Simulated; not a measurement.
Reactions of C₃H₉AlOS, SMILES `C[CH2][Al]([SH])[O]C`.

Calculated with an electronic-structure code (gas phase, PBE0-D4/def2-TZVP geometries, no zero-point term in ΔE). CBS: MP2 limit from def2 TZ/QZ plus the TZ coupled-cluster correction, frozen cores. This one scheme is used for every species, atoms too. DFT in def2-TZVPP. B3LYP here is the variant with VWN-RPA as its local correlation; programs differ in this. No spin–orbit coupling; open shells (•) take unrestricted orbitals. Spin–orbit coupling would lower the free atoms: a little for Al, C, O, S. Elements past krypton have def2 core potentials. For Br, Sb outer-core shells are correlated without core-valence functions, so the limit isn't a true one: a few kJ/mol of doubt a bond, and 10 to 20 or more in all where bonds break to atoms. Scalar relativity is left out up to krypton. Each species was taken in one conformer, which may not be the lowest.

| reaction | PBE-D4 (kcal/mol) | B3LYP-D4 (kcal/mol) | MP2/CBS(def2) (kcal/mol) | ωB97X-V (kcal/mol) | CCSD(T)/CBS(def2) (kcal/mol) |
| --- | --- | --- | --- | --- | --- |
| `C[CH2][Al]([SH])[O]C` + `C=C(O)C=N` → `C=C(C=N)OC` + `C[CH2][Al]([OH])[SH]` | 7.4 | 6.0 | 4.4 | 5.1 | 4.3 |
| `C[CH2][Al]([SH])[O]C` → Al• + 3 C• + 9 H• + O• + S• | 1358.8 | 1338.2 | 1359.0 | 1343.4 | 1341.7 |
| `C[CH2][Al]([SH])[O]C` + H₂ → `C[O][AlH][SH]` + ethane | -5.8 | -7.2 | -5.3 | -7.8 | -6.7 |
| `C[CH2][Al]([SH])[O]C` + `[NH2][SbH][OH]` → `C[CH2][Al]([OH])[SH]` + `C[O][SbH][NH2]` | -1.9 | -1.6 | -2.5 | -1.6 | -2.1 |
| `C[CH2][Al]([SH])[O]C` → `C[CH2][AlH][SH]` + `C=O` | 56.1 | 56.7 | 60.6 | 58.0 | 58.0 |
| `C[CH2][Al]([SH])[O]C` + H₂S → `C[O][Al]([SH])[SH]` + ethane | -28.1 | -28.6 | -29.9 | -28.8 | -29.0 |
| `C[CH2][Al]([SH])[O]C` → `C[O][AlH][SH]` + ethylene | 35.4 | 31.7 | 35.8 | 35.2 | 32.9 |
| `C[CH2][Al]([SH])[O]C` + HBr → `C[O][Al]([SH])[Br]` + ethane | -39.1 | -40.8 | -43.0 | -41.3 | -41.7 |
| `C[CH2][Al]([SH])[O]C` → `[CH2]` (triplet) + `C[CH2][Al]([OH])[SH]` | 92.3 | 90.1 | 91.4 | 93.7 | 89.6 |
| `C[CH2][Al]([SH])[O]C` + `CC(C)C` → `CC(C)(C)C` + `C[CH2][Al]([OH])[SH]` | -14.3 | -13.3 | -18.9 | -14.7 | -16.9 |

Largest T1 diagnostic: 0.018, for Al•.

Wall-clock times of runs on species here (2 to 17 atoms): PBE-D4/def2-TZVPP single point (19 runs), 0.1 to 15 s each on 2 to 4 threads, plus one NVIDIA H100 GPU for 3 of the runs; PBE0-D4/def2-TZVP vibrational analysis (15 runs), 0.15 s to 6.4 min each on 2 to 4 threads, plus one NVIDIA H100 GPU for one of the runs. They ran on various AMD EPYC, Arm Neoverse and Intel Xeon processors (where recorded). Some hosts and some GPUs were shared, and the program was a development build.
